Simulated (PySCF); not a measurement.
Ti(C5H4Me)Br3, C6H7Br3Ti (singlet state).
Bonds: Ti1–C2, Ti1–C4, Ti1–C5, Ti1–C6, Ti1–C7, Ti1–Br15, Ti1–Br16, Ti1–Br17, C2–C3, C2–C4, C2–C7, C4–C5, C5–C6, C6–C7. Hydrogens: H8, H9, H10 on C3; H11 on C4; H12 on C5; H13 on C6; H14 on C7.

Definitions: NICS(0) = −σiso at the ring centroid; NICS(1) = −σiso and NICS(1)zz = −σzz at ±1 Å along the ring normal z. Level: GIAO B3LYP/pcSseg-1 (pcSseg-2 on Ti) (PySCF, non-relativistic, gas phase) on the PBE0-D3(BJ)/def2-SVP geometry, one conformer. Spin–orbit coupling is left out although an atom past zinc is present.

Ring bond lengths (Å): C2–C4 1.422, C4–C5 1.413, C5–C6 1.419, C6–C7 1.412, C7–C2 1.423.

Q: Give the NICS values of each ring in ppm.

A: 
```csv
ring,type,NICS(0),"NICS(1), two faces","NICS(1)zz, two faces",rms pucker (Å),"centre to ring atoms, mean (Å)"
C2–C4–C5–C6–C7,5-membered carbocycle,-18.9,-11.2 / -20.7,-22.9 / 70.1,0.01,1.21
```

Q: What do they say, and how far can they be read as aromaticity?

A: 
- C2–C4–C5–C6–C7: mean NICS(1)zz 23.6 ppm, deshielded. C2, C4, C5, C6, C7 have four or more neighbours, and the NICS criterion for π rings isn't applied. Ti1, outside the ring, lies only 0.99 Å from a NICS(1) probe, which then mostly feels that atom. The two faces differ by 93.0 ppm, so no symmetry operation interchanges them.

Q: What is the mean of the two in-plane components of NICS at the second NICS(1) probe listed for ring C2–C4–C5–C6–C7, 1 Å off the ring?

A: The isotropic value is a third of the trace: (3 × -20.7 − (70.1))/2 = -66.1 ppm.

Q: How shielded are the nuclei of the rings and their hydrogens (means over atoms taken as equivalent)?

A: 
```
   atoms                     environment  σ isotropic (ppm)  principal values of the symmetric part, first atom (ppm)
      C2     carbon bonded to 3 C and Ti               38.4                                       -14.0, -12.4, 141.7
 C4 (×2)  carbon bonded to 2 C, Ti and H               52.4                                        -13.6, 29.2, 141.4
 C5 (×2)  carbon bonded to 2 C, Ti and H               54.6                                         -8.0, 26.3, 146.0
H11 (×2)              hydrogen on carbon              24.49                                          22.1, 24.5, 26.7
H12 (×2)              hydrogen on carbon              24.80                                          22.5, 25.1, 27.1
```

Q: How do the values depend on the level or the medium?

A: 
| level | NICS(0), C2–C4–C5–C6–C7 | mean NICS(1)zz, C2–C4–C5–C6–C7 |
| --- | --- | --- |
| B3LYP/pcSseg-1 (pcSseg-2 on Ti), gas | -18.9 | 23.6 |
| PBE/pcSseg-1 (pcSseg-2 on Ti), gas | -17.4 | 22.0 |
| PBE0/pcSseg-1 (pcSseg-2 on Ti), gas | -19.4 | 20.5 |

The geometry is the same throughout.

Wall-clock times with 17 atoms in the input: B3LYP/pcSseg-1 Ti:pcSseg-2 NMR shielding, 86 s; PBE/pcSseg-1 Ti:pcSseg-2 NMR shielding, 1.7 min; PBE0/pcSseg-1 Ti:pcSseg-2 NMR shielding, 1.9 min. They ran on 2 threads of Intel Xeon at 2.6 GHz. Each time covers all that its run computed. The hosts were shared, so the times are rough.
